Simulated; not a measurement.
Results of a calculation; reference values are marked as such.
The uranium ion U2+, 90 electrons, occupied as [Rn] 5f4.

Level of theory: scalar-relativistic Kohn-Sham, Wu-Cohen GGA, spin-unpolarised, spherical densities, finite nucleus; Fermi nuclear charge, rms radius 5.8571 fm (a radial shooting solver on a logarithmic mesh with Libxc functionals).

Energy parts (eV):
part                       energy
total                  -760806.14
kinetic                 893411.92
electron-nucleus      -1923905.58
Hartree                 282474.26
exchange-correlation    -12786.74

Orbitals (lengths in bohr, moments of r in powers of bohr; <r^-3> diverges for s and p1/2):
orbital  occ.  eigenvalue (eV)  <r^-3>
1s          2        -115920.0       -
2s          2        -21684.13       -
2p          6        -18033.24   47500
3s          2        -5481.540       -
3p          6        -4467.329   11520
3d         10        -3583.291    1281
4s          2        -1403.018       -
4p          6        -1071.476    3027
4d         10        -736.5238   306.7
4f         14        -381.4391   68.44
5s          2        -318.4110       -
5p          6        -215.9253   714.4
5d         10        -107.8907   58.52
5f          4         -13.3773   5.055
6s          2         -58.0639       -
6p          6         -34.1048   110.2

The highest occupied level is 5f at -13.377 eV. The density falls to 0.001 e/bohr^3 at r = 3.83 bohr. For comparison, the ionisation energy in NIST's Atomic Spectra Database is 19.8 eV (measured). In exact Kohn-Sham theory the highest level is minus the ionisation energy, but local and semilocal functionals leave it too shallow, through self-interaction and a potential that decays too fast; potentials with the right tail come closer. Summed over all electrons, <r^2> = 58.30 bohr^2, which gives a Langevin (diamagnetic) susceptibility term of -46.2 x 10^-6 cm^3/mol.

Beside tabulated values, note that spin-unpolarised runs miss the spin-polarisation part of the exchange energy of open shells, and scalar-relativistic runs lack spin-orbit coupling.

The run behind this took 0.23 s of wall time on one thread of Arm Neoverse N1. The host was shared with other jobs.
